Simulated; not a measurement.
C3H3F5O, SMILES `OC(F)(C(F)F)C(F)F`, 12 atoms. Charge 0, multiplicity 1. All runs use 5 threads of an AMD EPYC 7R13 on a shared host and a share of an NVIDIA H100 80 GB. Correlated methods freeze the cores. Open-shell runs search over several starts.

(1) Give the basis size and wall time and peak host memory of each of these runs. RKS PBE0-D4/def2-TZVP frequencies; RHF-CCSD(T)/def2-TZVPP energy; RHF-CCSD(T)/def2-SVP energy; RKS PBE0-D4/def2-TZVP relaxation (8 steps); RKS PBE0-D4/def2-QZVPP energy; UHF-CCSD(T)/def2-TZVPP energy of the cation; RHF-MP2/def2-QZVPP energy; RKS ωB97M-V/def2-QZVPP energy; RKS B2PLYP (frozen core)/def2-TZVPP energy; UKS PBE-D4/def2-TZVPP energy of the cation; UKS r2SCAN-D4/def2-TZVPP energy of the cation; UKS PBE0-D4/def2-TZVPP energy of the cation. (An estimate is asked.)

## Answers

(1) The program gave: Other jobs shared the machine, so times are rough.

```json
{"level": "RKS B2PLYP (frozen core)/def2-TZVPP", "job": "energy", "functions": "321", "wall time": "13 s", "peak host memory (GiB)": "1.5"}
{"level": "UKS PBE0-D4/def2-TZVPP", "job": "energy of the cation", "functions": "321", "wall time": "15 s", "peak host memory (GiB)": "0.9"}
{"level": "RHF-CCSD(T)/def2-SVP", "job": "energy", "functions": "141", "wall time": "15 s", "peak host memory (GiB)": "0.78"}
{"level": "RKS ωB97M-V/def2-QZVPP", "job": "energy", "functions": "603", "wall time": "16 s", "peak host memory (GiB)": "1.2"}
{"level": "RKS PBE0-D4/def2-QZVPP", "job": "energy", "functions": "603", "wall time": "18 s", "peak host memory (GiB)": "1.2"}
{"level": "RHF-MP2/def2-QZVPP", "job": "energy", "functions": "603", "wall time": "18 s", "peak host memory (GiB)": "1.2"}
{"level": "UKS r2SCAN-D4/def2-TZVPP", "job": "energy of the cation", "functions": "321", "wall time": "19 s", "peak host memory (GiB)": "0.96"}
{"level": "UKS PBE-D4/def2-TZVPP", "job": "energy of the cation", "functions": "321", "wall time": "21 s", "peak host memory (GiB)": "0.9"}
{"level": "RHF-CCSD(T)/def2-TZVPP", "job": "energy", "functions": "321", "wall time": "22 s", "peak host memory (GiB)": "0.86"}
{"level": "RKS PBE0-D4/def2-TZVP", "job": "relaxation (8 steps)", "functions": "297", "wall time": "28 s", "peak host memory (GiB)": "0.92"}
{"level": "RKS PBE0-D4/def2-TZVP", "job": "frequencies", "functions": "297", "wall time": "85 s", "peak host memory (GiB)": "0.92"}
{"level": "UHF-CCSD(T)/def2-TZVPP", "job": "energy of the cation", "functions": "321", "wall time": "110 s", "peak host memory (GiB)": "1.5"}
```
